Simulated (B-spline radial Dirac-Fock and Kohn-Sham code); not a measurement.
The computed values come from an atomic code on a B-spline grid: Dirac-Fock ΔSCF + Breit + QED. Free atoms and ions in their tabulated ground configurations, energies from the vacuum level.

Question: Order these levels by binding energy, lowest first.
A. Nd 5p1/2
B. Hf 5p1/2
C. Zn⁺ 3d5/2
D. Ir⁴⁺ 5d
E. Lv 7s
F. Np³⁺ 6p3/2

Answer: C (25.03 eV), E (25.77 eV), A (28.00 eV), B (46.09 eV), F (48.79 eV), D (56.24 eV).
